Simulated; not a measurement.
Species: Hs I. Configuration: [Rn] 5f14 6d5 7s2 7f1 (not the ground configuration).

Method: Dirac Kohn-Sham, LDA (Slater exchange, Perdew-Wang correlation), spin-unpolarised, spherical densities, finite nucleus; open shells are shared between the two j in proportion to 2j + 1; Fermi nuclear charge, rms radius 5.97 fm (estimated from 0.836 A^(1/3) + 0.57 fm); computed with a radial shooting solver on a logarithmic mesh with Libxc functionals.

Energy parts (eV):
| part | energy |
|---|---|
| total | -1165745.65 |
| kinetic | 1599705.44 |
| electron-nucleus | -3168670.59 |
| Hartree | 420409.73 |
| exchange-correlation | -17190.23 |

Orbitals (lengths in bohr, moments of r in powers of bohr; <r^-3> diverges for s and p1/2):
orbital      occ.  eigenvalue (eV)      <r>     <r^-3>  small-component weight
1s1/2           2        -173359.2  0.01053          -                1.87e-01
2s1/2           2        -34608.13  0.04322          -                4.58e-02
2p1/2           2        -33669.27  0.03388          -                4.64e-02
2p3/2           4        -24846.88  0.04655      64320                3.59e-02
3s1/2           2        -9175.636   0.1139          -                1.60e-02
3p1/2           2        -8719.956   0.1057          -                1.61e-02
3p3/2           4        -6605.191   0.1283      17160                1.30e-02
3d3/2           4        -5886.189   0.1095       3104                1.29e-02
3d5/2           6        -5508.004   0.1158       2132                1.22e-02
4s1/2           2        -2564.719   0.2448          -                6.18e-03
4p1/2           2        -2344.612   0.2405          -                6.11e-03
4p3/2           4        -1750.983   0.2824       4936                4.91e-03
4d3/2           4        -1405.624   0.2743      867.4                4.68e-03
4d5/2           6        -1306.059   0.2857      575.3                4.43e-03
4f5/2           6        -851.3324   0.2655      154.5                4.08e-03
4f7/2           8        -822.4970   0.2709      140.9                3.97e-03
5s1/2           2        -642.2110   0.4879          -                2.29e-03
5p1/2           2        -545.9392   0.4976          -                2.18e-03
5p3/2           4        -380.4883   0.5824       1366                1.70e-03
5d3/2           4        -239.8142   0.6224      213.1                1.46e-03
5d5/2           6        -215.9514   0.6492      138.0                1.36e-03
5f5/2           6         -53.7354   0.7932      25.13                9.13e-04
5f7/2           8         -49.2309   0.8139      22.37                8.73e-04
6s1/2           2        -112.8852    1.028          -                6.25e-04
6p1/2           2         -80.4366    1.111          -                5.33e-04
6p3/2           4         -49.6710    1.358      235.7                3.59e-04
6d3/2           2         -14.5494    1.878      20.26                1.83e-04
6d5/2           3         -12.3902    2.018      12.07                1.57e-04
7s1/2           2         -14.7525    2.605          -                9.45e-05
7f5/2    0.428571          -0.3693    29.17  0.0008296                6.86e-07
7f7/2    0.571429          -0.3692    29.17  0.0008188                6.87e-07

The highest occupied level is 7f7/2 at -0.369 eV. The density falls to 0.001 e/bohr^3 at r = 4.32 bohr.

Time and hardware: the calculation behind this needed 0.27 s (wall time) on one thread (processor not recorded).
